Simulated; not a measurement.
All-electron atom: Hs3+ in [Rn] 5f14 6d4 7s1 (the NIST ground configuration).

Calculated with a radial shooting solver on a logarithmic mesh with Libxc functionals: Dirac Kohn-Sham, PBE, spin-unpolarised, spherical densities, finite nucleus; open shells fill j = l - 1/2 first; Fermi nuclear charge, rms radius 5.97 fm (estimated from 0.836 A^(1/3) + 0.57 fm).

Energy parts (eV):
part                       energy
total                 -1166261.84
kinetic                1601206.21
electron-nucleus      -3167854.60
Hartree                 418122.52
exchange-correlation    -17735.97

Orbitals (lengths in bohr, moments of r in powers of bohr):
orbital,occ.,eigenvalue (eV),<r^2>,<1/r>,small-component weight
1s1/2,2,-173503.7,0.0001601,169.8,1.88e-01
2s1/2,2,-34652.91,0.002289,44.90,4.59e-02
2p1/2,2,-33704.10,0.001497,45.29,4.64e-02
2p3/2,4,-24872.18,0.002647,27.52,3.59e-02
3s1/2,2,-9203.874,0.01503,15.89,1.61e-02
3p1/2,2,-8745.146,0.01319,15.89,1.61e-02
3p3/2,4,-6627.951,0.01917,11.16,1.30e-02
3d3/2,4,-5908.123,0.01409,11.06,1.29e-02
3d5/2,6,-5529.845,0.01562,10.30,1.22e-02
4s1/2,2,-2589.352,0.06781,6.783,6.19e-03
4p1/2,2,-2367.897,0.06607,6.698,6.11e-03
4p3/2,4,-1773.831,0.09053,5.086,4.91e-03
4d3/2,4,-1427.765,0.08657,4.917,4.69e-03
4d5/2,6,-1328.149,0.09368,4.648,4.43e-03
4f5/2,6,-872.9416,0.08149,4.427,4.08e-03
4f7/2,8,-844.1027,0.08465,4.326,3.97e-03
5s1/2,2,-664.0453,0.2669,3.118,2.28e-03
5p1/2,2,-567.4174,0.2790,3.013,2.17e-03
5p3/2,4,-402.8532,0.3808,2.387,1.69e-03
5d3/2,4,-261.8650,0.4395,2.177,1.46e-03
5d5/2,6,-238.1105,0.4776,2.066,1.36e-03
6s1/2,2,-134.4714,1.176,1.348,6.24e-04
6p1/2,2,-101.9129,1.378,1.232,5.34e-04
5f5/2,6,-75.5857,0.7364,1.650,9.13e-04
5f7/2,8,-71.0886,0.7756,1.606,8.74e-04
6p3/2,4,-71.0835,2.031,0.9675,3.63e-04
6d3/2,4,-34.8857,3.545,0.7237,2.04e-04
7s1/2,1,-32.9918,6.376,0.5355,1.19e-04
6d5/2,0,-32.4251,3.952,0.6809,1.82e-04
7p1/2,0,-25.3502,8.394,0.4632,9.07e-05
7p3/2,0,-20.7897,11.68,0.3871,6.80e-05

The highest occupied level is 7s1/2 at -32.992 eV. Summed over all electrons, <r^2> = 54.65 bohr^2, which gives a Langevin (diamagnetic) susceptibility term of -43.3 x 10^-6 cm^3/mol. The electron density at the nucleus is 2.46e+07 e/bohr^3. The density falls to 0.001 e/bohr^3 at r = 3.76 bohr. For comparison, the ionisation energy in NIST's Atomic Spectra Database is 37.7 eV (semi-empirical). In exact Kohn-Sham theory the highest level is minus the ionisation energy, but local and semilocal functionals leave it too shallow, through self-interaction and a potential that decays too fast; potentials with the right tail come closer.

Beside tabulated values, note that spin-unpolarised runs miss the spin-polarisation part of the exchange energy of open shells.

Cost: the run behind this took 0.22 s on one thread (processor not recorded).
